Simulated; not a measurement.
Results of a calculation; reference values are marked as such.
Dynamic dipole polarisability and lines of the lawrencium ion Lr2+, [Rn] 5f14 7s1. Level of theory: scalar-relativistic Kohn-Sham, exchange-only LDA, spin-polarised, spherical densities, finite nucleus; open shells are filled with parallel spins first (spin-orbit coupling, left out, can overturn this in heavy ions); Fermi nuclear charge, rms radius of each element as measured or else 0.836 A^(1/3) + 0.57 fm (a radial shooting solver on a logarithmic mesh with Libxc functionals). Time-dependent linear response with the Hartree and adiabatic exchange-only LDA kernel, continuum included through the Sternheimer equations, no spin-orbit coupling, so fine structure and intercombination lines are absent. Lines are the poles of the dipole polarisability below minus the highest occupied eigenvalue, found on a grid refined at the orbital gaps; the lowest seven at most are given, and weak or close lines can be missed. The first line takes the name of the lowest orbital gap if no other gap lies below it; otherwise a line is named after a gap within 0.6 % of it, if that gap stands alone.

| photon energy (eV) | alpha (bohr^3) |
|---|---|
| 0 | 24.39 |
| 0.894 | 24.72 |
| 2.086 | 26.38 |
| 3.278 | 30.22 |
| 4.470 | 39.27 |
| 5.662 | 71.62 |
| 6.854 | -277.5 |
| 8.046 | -30.59 |
| 9.238 | -10.84 |
| 10.430 | -2.848 |
| 11.622 | -4.750 |
| 12.814 | 9.526 |
| 14.006 | -64.60 |
| 15.198 | -3.195 |
| 16.390 | -1.542 |
| 17.582 | 0.7224 |

Lines (eV, oscillator strength): 6.650 (186.5 nm, 7s-7p), f = 1.06; 11.550 (107.3 nm, unassigned), f = 0.0149; 13.035 (95.12 nm, unassigned), f = 0.00530; 13.852 (89.50 nm, unassigned), f = 0.375; 15.276 (81.16 nm, 7s-9p), f = 0.00756. Higher lines, where found, are left out when the end of the mesh affects them. Those listed give 79 % of the static polarisability (sum of f/w^2). Orbital energy gaps for comparison: 7s-7p 6.653 eV; 5f-6d 11.748 eV; 5f-6d down 12.826 eV; 7s-8p 13.205 eV; 7s-9p 15.302 eV. At laser wavelengths: 1550 nm 24.66, 1064 nm 24.97, 780 nm 25.49, 532 nm 26.94, 355 nm 31.30, 266 nm 41.81 bohr^3.

Run time: the calculation behind this took 17 s (wall time) on one thread (processor not recorded).
